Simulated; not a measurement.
Reactions of `CB[NH][AlH2]`.

Program: an electronic-structure code. Geometries: PBE0-D4/def2-TZVP. ΔE: electronic, gas phase. CCSD(T)/CBS is the MP2 limit (def2-TZVPP, def2-QZVPP) plus CCSD(T) − MP2 in def2-TZVPP, frozen cores. This one scheme is used for every species. Double bonds are as drawn, so ΔE can hold a change between cis and trans. DFT in def2-TZVPP. Triplets are unrestricted, without spin–orbit coupling. For Br outer-core shells are correlated without core-valence functions, which leaves a few kJ/mol of doubt a bond. Scalar relativity is left out up to krypton. Each species was taken in one conformer, which may not be the lowest. Close contacts that the SMILES don't draw, and that count in the energies: H···Al 1.95 Å in `CB[NH][AlH2]`.

```json
{"reaction": "`CB[NH][AlH2]` + `F[SiH2]Cl` → `CBCl` + `F[SiH2][NH][AlH2]`", "CCSD(T)/CBS(def2) (kJ/mol)": "?"}
{"reaction": "`CB[NH][AlH2]` + `F[SiH](F)F` → `F[Si](F)(F)[AlH2]` + `CBN`", "CCSD(T)/CBS(def2) (kJ/mol)": "?"}
{"reaction": "`CB[NH][AlH2]` + `C[SiH3]` → `C[SiH2]B[NH][AlH2]` + CH₄", "CCSD(T)/CBS(def2) (kJ/mol)": "23"}
{"reaction": "`CB[NH][AlH2]` → `B[NH][AlH2]` + `[CH2]` (triplet)", "CCSD(T)/CBS(def2) (kJ/mol)": "476"}
{"reaction": "`CB[NH][AlH2]` + `FC1N[SiH2]1` → `F[C@H]1N[Si@@H]1[AlH2]` + `CBN`", "CCSD(T)/CBS(def2) (kJ/mol)": "?"}
{"reaction": "`CB[NH][AlH2]` + CH₃NH₂ → `C[NH][AlH2]` + `CBN`", "CCSD(T)/CBS(def2) (kJ/mol)": "-21"}
{"reaction": "`CB[NH][AlH2]` + H₂ → `B[NH][AlH2]` + CH₄", "CCSD(T)/CBS(def2) (kJ/mol)": "-27"}
{"reaction": "`CB[NH][AlH2]` + H₂O → `OB[NH][AlH2]` + CH₄", "CCSD(T)/CBS(def2) (kJ/mol)": "-125"}
{"reaction": "`CB[NH][AlH2]` + `C/C=C(\\C)Br` → `C/C=[C](\\[AlH2])Br` + `CBNC`", "CCSD(T)/CBS(def2) (kJ/mol)": "106"}
{"reaction": "`CB[NH][AlH2]` + `CB[SiH3]` → `CB[SiH2]BC` + `[NH2][AlH2]`", "CCSD(T)/CBS(def2) (kJ/mol)": "131"}
```

Problem. Fill in the missing values. (Best estimate.)

Solution. Computed: `CB[NH][AlH2]` + `F[SiH2]Cl` → `CBCl` + `F[SiH2][NH][AlH2]`: +41.4 kJ/mol; `CB[NH][AlH2]` + `F[SiH](F)F` → `F[Si](F)(F)[AlH2]` + `CBN`: +90.0 kJ/mol; `CB[NH][AlH2]` + `FC1N[SiH2]1` → `F[C@H]1N[Si@@H]1[AlH2]` + `CBN`: +68.4 kJ/mol.

Largest T1 diagnostic: 0.015, for `F[C@H]1N[Si@@H]1[AlH2]`.

Wall times of runs on species here (2 to 15 atoms): PBE0-D4/def2-TZVPP single point (25 runs), 0.05 to 4.5 s each on 2 to 4 threads; CCSD(T)/def2-QZVPP single point (6 runs), 0.15 to 77 s each on 2 threads, plus one NVIDIA H100 GPU for one of the runs; PBE0-D4/def2-TZVP relaxation (25 runs), 0.15 to 71 s each on 2 to 4 threads; MP2/def2-QZVPP single point (18 runs), 4.9 to 38 s each on 2 to 4 threads; CCSD(T)/def2-TZVPP single point (25 runs), 0.1 s to 13 min each on 2 to 4 threads; PBE0-D4/def2-TZVP vibrational analysis (21 runs), 0.15 s to 3.1 min each on 2 to 4 threads. They ran on various AMD EPYC and Arm Neoverse processors (where recorded). Some hosts and some GPUs were shared, and the program was a development build.
